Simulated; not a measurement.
Fl I, configuration [Rn] 5f14 6d10 7s2 7p2 (a chosen configuration; the ground configuration is not known). Calculated with a radial shooting solver on a logarithmic mesh with Libxc functionals: scalar-relativistic Kohn-Sham, MS2 meta-GGA, spin-polarised, spherical densities, finite nucleus; open shells are filled with parallel spins first (spin-orbit coupling, left out, can overturn this in heavy ions); meta-GGA in the generalised Kohn-Sham scheme; Fermi nuclear charge, rms radius 6.1 fm (estimated from 0.836 A^(1/3) + 0.57 fm).

Local quantities along the radius. ELF = 1/(1 + alpha^2) is the electron localisation function; alpha = (tau - tau_W)/tau_unif compares the Pauli kinetic energy density with that of the uniform gas (summed over spins); -r V(r) is the screened charge that the Kohn-Sham potential of spin up presents (atomic units). tau is taken from the large components.

| r (bohr) | ELF | alpha | -r V(r) |
|---|---|---|---|
| 0.0005166 | 1.000 | 0.01042 | 113.6 |
| 0.0007172 | 1.000 | 0.01326 | 113.4 |
| 0.0009876 | 1.000 | 0.01742 | 113.1 |
| 0.001371 | 0.999 | 0.02420 | 112.7 |
| 0.001888 | 0.999 | 0.03547 | 112.2 |
| 0.002621 | 0.997 | 0.05697 | 111.6 |
| 0.003609 | 0.990 | 0.1002 | 110.7 |
| 0.005011 | 0.961 | 0.2025 | 109.6 |
| 0.0069 | 0.832 | 0.4495 | 108.0 |
| 0.009579 | 0.504 | 0.9928 | 105.8 |
| 0.01319 | 0.332 | 1.417 | 103.2 |
| 0.01817 | 0.496 | 1.008 | 99.92 |
| 0.02522 | 0.733 | 0.6029 | 95.88 |
| 0.03473 | 0.702 | 0.6509 | 90.59 |
| 0.04821 | 0.391 | 1.247 | 84.24 |
| 0.06639 | 0.463 | 1.076 | 76.92 |
| 0.09216 | 0.695 | 0.6624 | 68.53 |
| 0.1269 | 0.424 | 1.166 | 59.16 |
| 0.1762 | 0.496 | 1.009 | 49.16 |
| 0.2426 | 0.691 | 0.6685 | 39.62 |
| 0.3368 | 0.307 | 1.502 | 30.23 |
| 0.4638 | 0.594 | 0.8266 | 22.13 |
| 0.6439 | 0.556 | 0.8932 | 14.75 |
| 0.8867 | 0.442 | 1.123 | 9.417 |
| 1.231 | 0.565 | 0.8771 | 5.607 |
| 1.695 | 0.512 | 0.9768 | 3.206 |
| 2.353 | 0.436 | 1.138 | 1.849 |
| 3.241 | 0.421 | 1.172 | 1.167 |
| 4.499 | 0.431 | 1.150 | 0.7752 |
| 6.195 | 0.217 | 1.899 | 0.4675 |
| 8.6 | 0.024 | 6.428 | 0.3142 |
| 11.84 | 0.000 | 45.51 | 0.1285 |

On this mesh the ELF has minima near r = 0.013, 0.057, 0.15, 0.34, 0.89 bohr, which separate the shells, and maxima near 0.030 (0.76), 0.092 (0.70), 0.24 (0.69), 0.54 (0.65), 1.2 (0.57), 3.8 (0.44).

The run behind this needed 0.36 s (wall time) on one thread of Intel Xeon Platinum 8488C. The host was shared with other jobs.
